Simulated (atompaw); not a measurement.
# Plane-wave convergence, PAW (atompaw) potential for calcium (Ca)

Ca, PAW, made with atompaw 4.2.0.5 (PBE, scalar-relativistic). Core [Ne], reference 3s2 3p6 3d0 4s1.5 4p0.5. Waves: 3s (bound): rc 1.35 bohr; 4s (bound): rc 2.20 bohr; 3p (bound): rc 2.15 bohr; 4p (bound): rc 2.95 bohr; 3d (bound, empty): rc 2.95 bohr; 3d channel at 1 Ry: rc 2.95 bohr. Local part: bessel scheme, radius 2.50 bohr. Core correction: smooth core density matched at 2.00 bohr. Augmentation charge: sinc compensation charge, radius 2.80 bohr; PAW radius 2.95 bohr; waves and projectors: custom rrkj vanderbiltortho.

The pseudo-atom Hamiltonian at the reference potential is diagonalised in spherical Bessel functions j_l(qr) that vanish at 20 bohr, with q² up to the cutoff. All-electron valence levels (Ry): 3s -3.5124, 4s -0.3020, 3p -2.1091, 4p -0.1239, 3d -0.1838.

Question: How do the lowest levels (Ry) of each channel move with the cutoff, and are there ghosts?

Answer:

| cutoff (Ry) | s #1 | s #2 | s #3 | p #1 | p #2 | p #3 | d #1 | f #1 | f #2 | Σ f·Δε (mRy) |
| --- | --- | --- | --- | --- | --- | --- | --- | --- | --- | --- |
| 8 | -3.4466 | -0.2547 | -0.0053 | -1.8590 | -0.1239 | 0.0273 | -0.1747 | 0.0830 | 0.1967 | 1703.0 |
| 10 | -3.4682 | -0.2666 | -0.0076 | -2.0277 | -0.1239 | 0.0273 | -0.1828 | 0.0830 | 0.1967 | 630.1 |
| 15 | -3.4964 | -0.2921 | -0.0122 | -2.1070 | -0.1239 | 0.0273 | -0.1837 | 0.0830 | 0.1967 | 59.3 |
| 18 | -3.5068 | -0.3006 | -0.0136 | -2.1086 | -0.1239 | 0.0273 | -0.1838 | 0.0830 | 0.1967 | 16.3 |
| 25 | -3.5110 | -0.3018 | -0.0138 | -2.1089 | -0.1239 | 0.0273 | -0.1838 | 0.0830 | 0.1967 | 4.5 |
| 30 | -3.5119 | -0.3018 | -0.0138 | -2.1091 | -0.1239 | 0.0273 | -0.1838 | 0.0830 | 0.1967 | 1.5 |
| 40 | -3.5122 | -0.3020 | -0.0139 | -2.1091 | -0.1239 | 0.0273 | -0.1838 | 0.0830 | 0.1967 | 0.5 |
| 45 | -3.5122 | -0.3020 | -0.0139 | -2.1091 | -0.1239 | 0.0273 | -0.1838 | 0.0830 | 0.1967 | 0.4 |
| 400 | -3.5124 | -0.3020 | -0.0139 | -2.1091 | -0.1239 | 0.0273 | -0.1838 | 0.0830 | 0.1967 | 0.0 |

Result: no extra level below or beside the all-electron valence levels (s, p, d, f tested); 10 mRy is reached at 21 Ry and 1 mRy at 35 Ry.

Timing: the atompaw run behind this needed 4.1 s of wall time on one thread (processor not recorded).
